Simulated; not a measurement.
These are the eigenvalues of the occupied orbitals of an atom or ion with whole-number occupations (hartree). All-electron calculation, Dirac Kohn-Sham, BLYP, spin-unpolarised, spherical densities, finite nucleus; Fermi nuclear charge, rms radius of each element as measured or else 0.836 A^(1/3) + 0.57 fm. Program: a radial shooting solver on a logarithmic mesh with Libxc functionals.

orbital  eigenvalue
1s1/2     -4156.902
2s1/2     -787.3987
2p1/2     -760.3999
2p3/2     -627.1269
3s1/2     -210.7372
3p1/2     -198.3123
3p3/2     -167.6562
3d3/2     -147.6448
3d5/2     -141.3798
4s1/2     -65.68975
4p1/2     -60.07231
4p3/2     -52.05932
4d3/2     -43.01262
4d5/2     -41.52366
4f5/2     -29.64245
4f7/2     -29.25255
5s1/2     -26.47646
5p1/2     -24.20286
5p3/2     -22.03571
5d3/2     -18.51039

Which element is it, and in what charge state? The configuration may be excited. Open shells, if any, fill j = l - 1/2 first.

Answer. Z = 91, protactinium, charge +21: Pa21+ in [Xe] 4f14 5d2. The list shows which subshells hold electrons but not how many an open one holds; the 1s level, -4156.9 hartree, gives Z - s = 91.2 by -(Z - s)^2/2, which with screening and relativity narrows Z to a few neighbours, and the depths of the outer levels then fix element, charge and occupations together.

The run behind this needed 0.15 s of wall time on one thread (processor not recorded).
